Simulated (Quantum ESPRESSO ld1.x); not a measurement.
The numbers below are computed, except where a source is named.
Species: Np+. Configuration: [Rn] 5f(up 3, down 1) 6d(up 0.5, down 0.5) 7s(up 0.5, down 0.5) (fractional occupations, a model configuration). Level of theory: non-relativistic Kohn-Sham, LDA (Slater exchange, Perdew-Zunger correlation), spin-polarised, spherical densities, point nucleus; relativity is left out, which matters for an element this heavy (ld1.x of Quantum ESPRESSO 7.5). Some entries of the table are withheld. Estimate them.

orbital,occ.,eigenvalue (hartree),<1/r> (bohr^-1),<r^2> (bohr^2)
1s up,1,-3773.5295,92.40,0.0003534
1s down,1,-3773.5295,92.40,0.0003534
2s up,1,-656.0895,21.92,0.005422
2s down,1,-656.0885,21.92,0.005422
2p up,3,-635.1491,21.97,0.003978
2p down,3,-635.1485,21.97,0.003978
3s up,1,-166.0387,8.636,0.03263
3s down,1,-166.0289,8.636,0.03263
3p up,3,-155.7408,8.605,0.02974
3p down,3,-155.7317,8.605,0.02974
3d up,5,-136.4402,8.558,0.02247
3d down,5,-136.4333,8.558,0.02247
4s up,1,-42.2134,3.916,0.1464
4s down,1,-42.2080,3.916,0.1464
4p up,3,-37.4452,3.842,0.1467
4p down,3,-37.4395,3.842,0.1467
4d up,5,-28.5344,3.694,0.1453
4d down,5,-28.5281,3.694,0.1452
4f up,7,-16.1708,3.461,0.1362
4f down,7,-16.1622,3.461,0.1361
5s up,1,-9.4043,1.826,0.6160
5s down,1,-9.3687,1.828,0.6151
5p up,3,-7.5469,1.737,0.6716
5p down,3,-7.5096,1.739,0.6706
5d up,5,-4.2953,1.535,0.8375
5d down,5,-4.2546,1.537,0.8365
6s up,1,-1.5842,0.7825,3.046
6s down,1,-1.5553,0.7777,3.077
6p up,3,-1.0622,0.6918,3.872
6p down,3,-1.0390,0.6860,3.930
5f up,3,(1),1.061,1.863
5f down,1,(2),1.055,1.905
6d up,0.5,-0.3451,0.4652,8.706
6d down,0.5,-0.3354,0.4572,8.992
7s up,0.5,-0.3023,0.2967,19.51
7s down,0.5,-0.2995,0.2948,19.77

Answer. 
(1) 5f up eigenvalue (hartree): -0.6416
(2) 5f down eigenvalue (hartree): -0.6021

The calculation behind this took 0.74 s on one thread (processor not recorded).
